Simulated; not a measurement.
Consider the ligand exchange at the Si–C bond: `Cl[SiH2]/C=C\[Si](Cl)(Cl)Cl` + `S[Si](Cl)(Cl)Cl` → `Cl[SiH2]S[Si](Cl)(Cl)Cl` + `C=C[Si](Cl)(Cl)Cl`.

Computed with an electronic-structure code on PBE0-D4/def2-TZVP structures; ΔE is electronic, products minus reactants. CCSD(T)/CBS is the MP2 limit (def2-TZVPP, def2-QZVPP) plus CCSD(T) − MP2 in def2-TZVPP, frozen cores. DFT in def2-TZVPP. B3LYP here is the variant with VWN-RPA as its local correlation; programs differ in this. Each species was taken in one conformer, which may not be the lowest.

`Cl[SiH2]/C=C\[Si](Cl)(Cl)Cl`:

```xyz
12

Cl    1.919    2.664    0.309
Si    1.413    0.976   -0.746
C    -0.445    0.847   -0.807
C    -1.228   -0.030   -0.173
Si   -0.714   -1.361    1.008
Cl    0.317   -2.851    0.077
Cl    0.433   -0.627    2.520
Cl   -2.406   -2.160    1.809
H     2.027   -0.197   -0.091
H     1.927    1.140   -2.126
H    -0.936    1.579   -1.450
H    -2.306    0.023   -0.331
```

`S[Si](Cl)(Cl)Cl`:

```xyz
6

S     1.184   -1.109   -0.668
Si   -0.041    0.364    0.203
Cl    1.215    1.781    0.929
Cl   -1.311    1.205   -1.144
Cl   -1.179   -0.377    1.717
H     0.132   -1.865   -1.037
```

`Cl[SiH2]S[Si](Cl)(Cl)Cl`:

Cartesian coordinates in Å:
```
Cl -2.323 -0.738 -0.816
Si -1.179 0.955 -0.810
S 0.047 1.114 0.935
Si 1.171 -0.671 0.861
Cl 2.849 -0.343 1.951
Cl 0.168 -2.232 1.677
Cl 1.688 -1.178 -1.038
H -2.060 2.138 -0.722
H -0.361 0.955 -2.038
```

`C=C[Si](Cl)(Cl)Cl`:

Z-matrix (Å, degrees):
```
Si
C 1 1.836
Cl 1 2.037 2 110.3
Cl 1 2.036 2 110.9 3 120.6
Cl 1 2.037 2 110.3 3 -118.8
C 2 1.329 1 123.8 3 -120.6
H 2 1.088 1 116.7 3 59.4
H 6 1.085 2 121.8 1 0.0
H 6 1.086 2 121.6 1 180.0
```

```csv
level,ΔE (kJ/mol),difference from CCSD(T)/CBS
PBE-D4,-74.3,1.6
B3LYP-D4,-73.5,2.4
ωB97X-V,-73.7,2.2
B2PLYP,-73.2,2.7
PBE,-72.8,3.1
r2SCAN,-76.2,-0.3
PBE0,-75.0,0.9
B3LYP,-70.6,5.3
HF/def2-TZVPP,-74.3,1.6
MP2/def2-TZVPP,-77.4,-1.5
SCS-MP2/def2-TZVPP,-73.8,2.1
CCSD/def2-TZVPP,-70.8,5.1
HF/def2-QZVPP,-74.2,1.7
MP2/def2-QZVPP,-79.9,-4.0
HF/CBS(def2),-74.2,1.7
CCSD/CBS(def2),-75.2,0.7
CCSD(T)/CBS,-75.9,0
```

Largest T1 diagnostic among the species: 0.010.

CCSD(T)/CBS has its own doubt, a few kJ/mol and more with outer-core shells, so smaller differences from it don't rank the levels.

Wall-clock times of runs on species here (6 to 12 atoms): PBE-D4/def2-TZVPP single point (4 runs), 2.2 to 3.1 s each on 2 to 4 threads, plus one NVIDIA H100 GPU for 2 of the runs; B3LYP-D4/def2-TZVPP single point (4 runs), 3.5 to 6.5 s each on 2 to 4 threads, plus one NVIDIA H100 GPU for 2 of the runs; PBE0-D4/def2-TZVP relaxation (4 runs), 16 to 33 s each on 2 to 4 threads, plus one NVIDIA H100 GPU for 2 of the runs; PBE0-D4/def2-TZVP vibrational analysis (2 runs), 98 s to 2.8 min each on 4 threads. They ran on various AMD EPYC and Arm Neoverse processors (where recorded). Some hosts and some GPUs were shared with other jobs. The program was a development build.
